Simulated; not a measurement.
Results of a calculation; reference values are marked as such.
All-electron atom: Md4+ in [Rn] 5f11 (the NIST ground configuration).

Level of theory: scalar-relativistic Kohn-Sham, LB94 model potential, spin-polarised, spherical densities, finite nucleus; open shells are filled with parallel spins first (spin-orbit coupling, left out, can overturn this in heavy ions); Fermi nuclear charge, rms radius 5.89 fm (estimated from 0.836 A^(1/3) + 0.57 fm) (a radial shooting solver on a logarithmic mesh with Libxc functionals).

Energy parts (eV):
| part | energy |
|---|---|
| kinetic | 1193413.35 |
| electron-nucleus | -2498837.50 |
| Hartree | 351745.99 |
(The LB94 potential has no energy functional, so no total or exchange-correlation energy is given.)

Orbitals (lengths in bohr, moments of r in powers of bohr):
orbital  occ.  eigenvalue (eV)      <r>
1s down     1        -146703.6  0.01179
1s up       1        -146703.6  0.01179
2s down     1        -28535.24  0.04942
2s up       1        -28535.22  0.04942
2p down     3        -22842.80  0.04743
2p up       3        -22842.78  0.04743
3s up       1        -7461.761   0.1279
3s down     1        -7461.629   0.1279
3p up       3        -5915.387   0.1344
3p down     3        -5915.209   0.1344
3d up       5        -4761.279   0.1229
3d down     5        -4761.162   0.1229
4s up       1        -2043.066   0.2748
4s down     1        -2042.692   0.2748
4p up       3        -1541.625   0.3002
4p down     3        -1541.385   0.3002
4d up       5        -1102.441   0.3099
4d down     5        -1102.231   0.3099
4f up       7        -660.9261   0.2987
4f down     7        -660.6255   0.2988
5s up       1        -514.7110   0.5538
5s down     1        -514.5284   0.5534
5p up       3        -351.8167   0.6304
5p down     3        -351.3105   0.6296
5d up       5        -200.5606   0.7258
5d down     5        -199.7217   0.7245
6s up       1        -117.8112    1.193
6s down     1        -116.3757    1.195
6p up       3         -77.9145    1.478
6p down     3         -76.7138    1.485
5f up       7         -62.3446   0.9933
5f down     4         -61.1475   0.9928

The highest occupied level is 5f down at -61.147 eV. For comparison, the ionisation energy in NIST's Atomic Spectra Database is 54 eV (theoretical). In exact Kohn-Sham theory the highest level is minus the ionisation energy, but local and semilocal functionals leave it too shallow, through self-interaction and a potential that decays too fast; potentials with the right tail come closer. The density falls to 0.001 e/bohr^3 at r = 3.11 bohr. The electron density at the nucleus is 1.499e+07 e/bohr^3 (large components only). Summed over all electrons, <r^2> = 43.86 bohr^2, which gives a Langevin (diamagnetic) susceptibility term of -34.7 x 10^-6 cm^3/mol. The spin density at the nucleus is -19.12 e/bohr^3 (1s -0.05, 2s 0.99, 3s -15.20, 4s 25.30, 5s -41.74, 6s 11.59).

Timing: the run behind this took 0.34 s on one thread (processor not recorded).
